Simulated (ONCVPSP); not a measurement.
# Building the ONCV potential for Ti (Z = 22) (PBEsol, scalar-relativistic).

Input for ONCVPSP 4.0.1:

```
# ATOM AND REFERENCE CONFIGURATION
# atsym  z   nc   nv     iexc    psfile
  Ti 22.00    5    3  -116133      upf
#
#   n    l    f
    1    0    2.00
    2    0    2.00
    2    1    6.00
    3    0    2.00
    3    1    6.00
    3    2    2.00
    4    0    1.50
    4    1    0.50
#
# PSEUDOPOTENTIAL AND OPTIMIZATION
# lmax
    2
#
#   l,   rc,      ep,       ncon, nbas, qcut
    0    2.30    0.00    5    8    3.30
    1    3.85    0.00    4    8    1.90
    2    2.45    0.00    5   10    6.20
#
# LOCAL POTENTIAL
# lloc, lpopt,  rc(5),   dvloc0
    4    2    1.45    0.00
#
# VANDERBILT-KLEINMAN-BYLANDER PROJECTORs
# l, nproj, debl
    0    2    2.20
    1    2    1.20
    2    2    0.80
#
# MODEL CORE CHARGE
# icmod, fcfact, rcfact
    3    5.00    1.65
#
# LOG DERIVATIVE ANALYSIS
# epsh1, epsh2, depsh
   -2.00    5.00    0.02
#
# OUTPUT GRID
# rlmax, drl
    6.00    0.01
#
# TEST CONFIGURATIONS
# ncnf
    4
# nvcnf
#   n    l    f
    3
    3    2    2.00
    4    0    2.00
    4    1    0.00
#
    3
    3    2    2.00
    4    0    1.00
    4    1    0.00
#
    3
    3    2    2.00
    4    0    0.00
    4    1    0.00
#
    3
    3    2    2.50
    4    0    1.50
    4    1    0.00
#
```

Command:

```bash
oncvpsp.x < Ti.dat > Ti.out
```

The program printed (shortened: citation, most of the input echo, consistency checks and plot data are left out):

```
ONCVPSP  (Optimized Norm-Conservinng Vanderbilt PSeudopotential)
scalar-relativistic version 4.0.1

#   n    l    f        energy (Ha)
    1    0    2.00    -1.7873384E+02
    2    0    2.00    -1.9730477E+01
    2    1    6.00    -1.6338240E+01
    3    0    2.00    -2.3202108E+00
    3    1    6.00    -1.4501145E+00
    3    2    2.00    -1.8019565E-01
    4    0    1.50    -1.7905819E-01
    4    1    0.50    -6.5356502E-02

Reference configufation results
  iterations    23
  all-electron total energy (Ha)   -8.52542933D+02

Begin loop to  construct optimized pseudo wave functions
and semi-local pseudopoentials for all angular momenta

   Wellstate for l =  0  n =  6
     eigenvalue =   2.0209
     asymptotic potential =   2.5209
     half-point radius =  4.3845

Calculating optimized projector #   1

 for l=   0

    Fraction of norm inside rc  0.170142
    Optimizing pswf for qcut=   3.31 a_B^-1,  ecut=   5.46 Ha
    Residual kinetic energy error=  2.10D-03 Ha
 ERROR pspot:  first pseudo wave function has node,          program will stop
 ERROR pspot: try changing psp parameters for this l
```

The run stopped because the optimised pseudo-wave of the first projector has a node, so the radial equation cannot be inverted for a potential.

The run took about 0.44 s on one core of a shared server CPU.
